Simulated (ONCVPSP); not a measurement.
**Pseudopotential generation for uranium (U): ONCV, PBE, scalar-relativistic.**

- Element: U (Z = 92)
- Generator: ONCVPSP 4.0.1
- Type: optimised norm-conserving Vanderbilt (ONCV)
- Functional: PBE
- Relativity: scalar-relativistic
- Frozen core: [Xe] 4f14
- Valence charge: 24
- Reference configuration: 5d10 5f4 6s2 6p6 7s2
- Partial waves: 6s+7s: rc 2.75 bohr, ncon 4, nbas 8, qcut 3.8 1/bohr, 2 projectors; 6p: rc 1.85 bohr, ncon 4, nbas 8, qcut 3.8 1/bohr, 1 projector; 5d: rc 0.90 bohr, ncon 4, nbas 8, qcut 11.2 1/bohr, 3 projectors, debl 3.7 Ha; 5f: rc 1.30 bohr, ncon 4, nbas 8, qcut 9.5 1/bohr, 1 projector
- Local potential: polynomial inside 0.70 bohr (lpopt 5, dvloc0 4 Ha)
- Core correction: polynomial model core, fcfact 0.25

All-electron outer shells of the reference configuration (PBE, scalar-relativistic, ld1.x):

```csv
shell,level (eV),outermost node (bohr),outermost maximum (bohr)
5d,-95.35,0.43,0.80
6s,-45.35,0.78,1.35
6p,-21.32,0.89,1.63
7s,-3.82,1.77,3.59
5f,-0.81,0.44,1.08
```

Results:

```json
{
 "Cutoffs needed": "64 Ha and 245 Ha (the cutoffs (Ha) at which the residual kinetic energy of the hardest occupied pseudo-wave falls to 1 and 0.1 mHa per electron)",
 "Ghost test": "ghosts flagged at negative energy: s at -715.4 eV, s at -50.6 eV, p at -519.5 eV, d at -3986.3 eV; GHOST(+) flagged for p at 16.9 eV; a true bound ghost makes a file unfit for plane-wave use",
 "Configuration tests": "4 of 4 tests not solved or not reliable",
 "rms error of d²Exc/dni dnj": "4.09 mHa without and 2.18 mHa with the model core"
}
```

Generation and tests took about 6.6 s on one core of a shared server CPU.
